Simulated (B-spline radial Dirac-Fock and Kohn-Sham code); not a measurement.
Bh: input and output of one calculation

ΔSCF core binding energies without Breit or QED terms, calculated with a B-spline atomic structure program. Keys: rel is the Hamiltonian (dirac, or spin-free x2c and nr, where L3 and M5 stand for the whole 2p and 3d shells), method is hf or an exchange,correlation pair (spin-unpolarised, also for the hole states), nuc the nuclear model, radius_factor scales its radius, rmax is the box in bohr, h the logarithmic mesh step, order the B-spline order, points the quadrature points per cell, c_factor scales the speed of light, and damp, ndamp, maxit and tol steer the iteration. The run stops when the commutator error falls below 10·tol·max(1, Z/10), or the numerical noise floor, and the energy has settled to about 1e-8 Ha; the virial ratio is −V/T.

Input (task.json):

```json
{"items": [{"Z": 107, "q": 0, "cfg": [[1, 0, 2], [2, 0, 2], [2, 1, 6], [3, 0, 2], [3, 1, 6], [3, 2, 10], [4, 0, 2], [4, 1, 6], [4, 2, 10], [4, 3, 14], [5, 0, 2], [5, 1, 6], [5, 2, 10], [5, 3, 14], [6, 0, 2], [6, 1, 6], [6, 2, 5], [7, 0, 2]], "A": 270, "rrms": 5.9733, "do": "settings", "holes": ["K", "L3", "M5"],
  "settings": [{"rel": "dirac", "method": "hf", "nuc": "fermi", "radius_factor": 1000.0, "rmax": 45.0, "h": 0.3, "order": 8, "points": 10, "c_factor": 1.0, "maxit": 51, "damp": 0.5, "ndamp": 3, "tol": 1e-08}]}]}
```

Command: `python xray2_run.py task.json out`

Ground-state iterations:

```
iter   energy (Ha)        error
   1   -17161.61143246  1.87e+01
   2   -17446.23087443  4.81e+00
   3   -17621.69885600  1.10e+00
   4   -17630.52780185  2.59e-01
   5   -17630.79381601  9.79e-02
   6   -17630.87798784  1.76e-02
   7   -17630.88247175  2.36e-03
   8   -17630.88280070  6.43e-04
   9   -17630.88283906  1.17e-04
  10   -17630.88284083  3.46e-05
  11   -17630.88284101  6.24e-06
  12   -17630.88284102  8.40e-07
```

The ground state converged in 12 iterations, with total energy -17630.88284 Ha, virial ratio 2.77436 and highest orbital energy -2.99 eV. ΔSCF binding energies: K (1s) 12759.8 eV, L3 (2p3/2) 8405.3 eV, M5 (3d5/2) 4464.6 eV.

Question: One setting is unsound. Which, and why?

Answer: radius_factor inflates the nucleus far beyond its size, which weakens the binding of the inner electrons. With the default settings (Dirac Hartree-Fock): The ground state converged in 11 iterations, with total energy -41769.92745 Ha, virial ratio 1.73570 and highest orbital energy -7.86 eV. ΔSCF binding energies: K (1s) 170115.0 eV, L3 (2p3/2) 24553.4 eV, M5 (3d5/2) 5453.1 eV.
